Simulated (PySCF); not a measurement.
The aim was a calculation of F$_{6}$Mo, singlet, geometry from GFN2-xTB (such geometries of metal compounds can be far from the true shape) (all electrons, no relativity) with PySCF with HF/3-21G.

PySCF was given this input:
```python
from pyscf import gto, scf

mol = gto.Mole()
mol.atom = '''
    Mo    0.000000   -0.000000   -0.000000
    F     1.038304   -0.438275   -1.321262
    F    -1.038304    0.438275    1.321262
    F    -1.103890    0.744977   -1.114599
    F    -0.848084   -1.506260   -0.166820
    F     0.848084    1.506260    0.166820
    F     1.103890   -0.744977    1.114599
'''
mol.basis = '6-311g**'
mol.charge = 0
mol.spin = 0
mol.verbose = 4
mol.build()

mf = scf.RHF(mol)
mf.kernel()
mf.analyze()
```

What the program printed (banner, timings and long lists left out):

```
Traceback (most recent call last):
  File "site-packages/pyscf/gto/basis/__init__.py", line 718, in load
  File "site-packages/pyscf/gto/basis/parse_nwchem.py", line 102, in load
pyscf.lib.exceptions.BasisNotFoundError: Basis set not found for Mo

During handling of the above exception, another exception occurred:

Traceback (most recent call last):
  File "site-packages/pyscf/gto/basis/__init__.py", line 737, in load
  File "site-packages/basis_set_exchange/api.py", line 246, in get_basis
KeyError: 'Element mo (Z=42) not found in basis 6-311g** version 0'

During handling of the above exception, another exception occurred:

Traceback (most recent call last):
  File "input.py", line 17, in <module>
  File "site-packages/pyscf/gto/mole.py", line 2563, in build
  File "site-packages/pyscf/gto/mole.py", line 458, in format_basis
  File "site-packages/pyscf/gto/mole.py", line 493, in converter
  File "site-packages/pyscf/gto/mole.py", line 486, in load
  File "site-packages/pyscf/gto/basis/__init__.py", line 740, in load
pyscf.lib.exceptions.BasisNotFoundError: Basis set not found for Mo in 6-311g**
```

Question: Find the mistake and give the fix.

Answer: 6-311G** has no functions for one of the elements. The program stops before any SCF cycle: `pyscf.lib.exceptions.BasisNotFoundError: Basis set not found for Mo in 6-311g**`. Mend: use a set that covers all elements, such as 3-21G.
```diff
 '''
-mol.basis = '6-311g**'
+mol.basis = '3-21g'
 mol.charge = 0
```
The mended run converges to -4549.95461 Eh.
